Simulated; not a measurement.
Results of a calculation; reference values are marked as such.
The mendelevium ion Md+, configuration [Rn] 5f(up 6.5, down 6.5) 7s(up 0.5, down 0.5) (fractional occupations, a model configuration). Level of theory: scalar-relativistic Kohn-Sham, PBE, spin-polarised, spherical densities, finite nucleus; Fermi nuclear charge, rms radius 5.89 fm (estimated from 0.836 A^(1/3) + 0.57 fm) (a radial shooting solver on a logarithmic mesh with Libxc functionals).

X-ray form factor f0, the Fourier transform of the density (f0(0) = 100):

sin(theta)/lambda (1/angstrom),f0 (electrons)
0.05,98.825
0.1,95.713
0.15,91.454
0.2,86.668
0.25,81.744
0.3,76.940
0.4,68.269
0.5,61.096
0.6,55.222
0.8,46.204
1,39.592
1.25,33.344
1.5,28.328
2,20.621

The run behind this took 0.46 s (wall time) on one thread (processor not recorded).
